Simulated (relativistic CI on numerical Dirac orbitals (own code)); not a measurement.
## Sensitivity of the levels of No⁶⁶⁺ to α and to the nuclear radius

Computed by Dirac-Coulomb-Breit CI, separate exchange-only KLI orbitals for each configuration, derivatives by finite differences, unscaled Slater integrals, QED left out (own radial code, finite nucleus).

CI space (outside the closed core [Ar] 3d10): 4s2 4p6, 4s2 4p5 4d, 4s2 4p5 4f, 4s 4p6 4d, 4s 4p6 4f, 4p6 4d2, 4p5 4d3, 4p5 4d2 4f. Double excitations out of closed p, d and f shells are left out; levels of such configurations are missing from the list, as are those of other unlisted configurations, and high levels can miss mixing partners.

With x = (α/α₀)² − 1 an excitation energy changes as ω = ω₀ + qx; K = 2q/ω₀ is the relative enhancement. Terms are leading LS components, so labels can repeat. The field-shift factor is F = δν/δ⟨r²⟩ for the transition from the lowest level.

Lowest level 4s2 4p6 1S_0.

```
           Level  ω₀ (cm⁻¹)   q (cm⁻¹)      K  F (GHz/fm²)
4s2 4p5 4d 3P°_0    2040714     178100  0.175          145
4s2 4p5 4d 3P°_1    2118546     192600  0.182          149
4s2 4p5 4d 3F°_3    2136931     178800  0.167          140
4s2 4p5 4d 3D°_2    2156889     180500  0.167          146
4s2 4p5 4d 3F°_4    2923818  1.051e+06  0.719          256
4s2 4p5 4d 1D°_2    2956887  1.053e+06  0.712          267
4s2 4p5 4d 3D°_3    3024318  1.052e+06  0.696          271
4s2 4p5 4d 1P°_1    3251191  1.078e+06  0.663          245
 4s2 4p5 4f 3D_1    5389202  1.098e+06  0.408          298
 4s2 4p5 4f 3G_4    5461212  1.071e+06  0.392          477
 4s2 4p5 4f 3D_2    5465472  1.099e+06  0.402          389
 4s2 4p5 4f 3F_3    5505050  1.075e+06  0.391          473
 4s2 4p5 4f 3G_5    5690699  1.314e+06  0.462          519
 4s2 4p5 4f 1F_3    5731350  1.328e+06  0.463          469
 4s2 4p5 4f 3F_4    5778252  1.319e+06  0.457          522
 4s2 4p5 4f 1D_2    5784816  1.321e+06  0.457          482
4s2 4p5 4d 3F°_2    6440377  6.821e+06   2.12        -6260
4s2 4p5 4d 3D°_1    6684811  6.811e+06   2.04        -6210
4s2 4p5 4d 3P°_2    7285059  7.702e+06   2.11        -6120
4s2 4p5 4d 3F°_3    7317641  7.701e+06    2.1        -6140
  4s 4p6 4d 3D_1    8160446  7.257e+06   1.78       -39400
  4s 4p6 4d 3D_2    8204233   7.28e+06   1.77       -39400
  4s 4p6 4d 3D_3    8972684  8.145e+06   1.82       -38900
```

At this charge energies of transitions that change n are usually good to better than 1 %, and those within a shell (Δn = 0) to a few per cent.
